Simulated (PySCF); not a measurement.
Job file and geometry (Å, from GFN2-xTB) of an NMR shielding run on SMILES CC[S][GeH2][CH2]C(F)F, C4H10F2GeS, PySCF 2.14.0, density-fitted response routines, GIAO PBE0/pcSseg-1 NMR shielding, non-relativistic, gas phase; density fitting, a coarse starting grid and PySCF grid level 2 are the driver's defaults:

```
$ OMP_NUM_THREADS=1 python probes_run.py task.json out

{"job": {"kind": "nmr", "xc": "PBE0", "basis": "pcSseg-1"}, "charge": 0, "multiplicity": 1}
C      3.362595    -0.597411    -0.196441
C      2.001858    -0.111140    -0.649695
S      1.314720     1.058380     0.599889
Ge    -0.727714     1.268301    -0.219204
C     -1.773657    -0.406132     0.122614
C     -3.072165    -0.273131    -0.621504
F     -3.683108     0.892106    -0.280550
F     -2.831347    -0.178691    -1.955351
H      3.777099    -1.280391    -0.935651
H      4.041330     0.242660    -0.072224
H      3.280703    -1.115287     0.756047
H      2.072597     0.422679    -1.597345
H      1.310084    -0.947750    -0.754143
H     -1.383264     2.424279     0.476769
H     -0.665196     1.518436    -1.705105
H     -1.976126    -0.519189     1.186683
H     -1.262252    -1.301744    -0.227401
H     -3.794916    -1.089658    -0.468564
```

Q: What does the program print?

A: 
```
coarse grid: 69776 points
cycle   1  E = -2832.1613559395  dE =  8.305e-02  |g| = 1.109e+00  |ddm| = 3.779e+00
cycle   2  E = -2832.0717035865  dE =  8.965e-02  |g| = 1.320e+00  |ddm| = 1.353e+00
cycle   3  E = -2832.2946447412  dE = -2.229e-01  |g| = 1.290e-01  |ddm| = 8.484e-01
cycle   4  E = -2832.2969902867  dE = -2.346e-03  |g| = 5.586e-02  |ddm| = 1.123e-01
cycle   5  E = -2832.2974726965  dE = -4.824e-04  |g| = 7.174e-03  |ddm| = 4.013e-02
cycle   6  E = -2832.2974853071  dE = -1.261e-05  |g| = 1.749e-03  |ddm| = 1.026e-02
cycle   7  E = -2832.2974861765  dE = -8.694e-07  |g| = 4.519e-04  |ddm| = 2.603e-03
final grid: 146544 points
cycle   8  E = -2832.2974477473  dE = -5.124e-08  |g| = 5.592e-04  |ddm| = 2.199e-03
cycle   9  E = -2832.2974476927  dE =  5.452e-08  |g| = 7.485e-04  |ddm| = 1.277e-03
cycle  10  E = -2832.2974478232  dE = -1.305e-07  |g| = 4.821e-05  |ddm| = 7.055e-04
cycle  11  E = -2832.2974478236  dE = -4.320e-10  |g| = 7.540e-06  |ddm| = 5.307e-05
converged SCF energy = -2832.2974478236

GIAO shielding tensors (ppm)
atom      isotropic    diamagn.    paramagn.     s11        s22        s33       span
  0 C      168.277     245.145     -76.868    153.155    162.682    188.994     35.839
  1 C      155.906     253.361     -97.455    133.015    160.358    174.345     41.330
  2 S      663.344    1059.868    -396.524    540.072    575.061    874.898    334.826
  3 Ge    1421.051    2757.056   -1336.004   1281.780   1434.676   1546.698    264.918
  4 C      159.719     251.352     -91.632    136.930    150.922    191.306     54.376
  5 C       64.811     240.771    -175.960     44.409     68.758     81.266     36.857
  6 F      292.562     475.031    -182.469    197.317    327.129    353.241    155.924
  7 F      292.929     476.253    -183.324    190.708    325.020    363.059    172.351
  8 H       30.234      27.129       3.105     25.092     27.120     38.489     13.397
  9 H       30.315      27.891       2.424     25.623     28.610     36.711     11.088
 10 H       30.399      29.204       1.195     25.734     29.077     36.385     10.651
 11 H       29.039      32.323      -3.284     22.744     28.952     35.420     12.676
 12 H       29.307      34.724      -5.417     21.816     31.682     34.423     12.607
 13 H       26.779      29.782      -3.003     18.833     22.953     38.549     19.716
 14 H       26.596      30.426      -3.830     19.073     23.639     37.076     18.003
 15 H       30.132      31.490      -1.358     25.846     28.480     36.069     10.223
 16 H       29.991      33.052      -3.061     25.158     29.911     34.905      9.747
 17 H       25.205      25.814      -0.609     22.446     22.813     30.354      7.908
```

Relativistic effects, spin–orbit coupling among them, are left out; they matter for Ge and for the light atoms bonded to it.

Size and cost of the density-fitted run: 217 basis functions, 57 s wall time on 1 thread of an Arm Neoverse V1, shared host; peak memory 0.95 GiB.
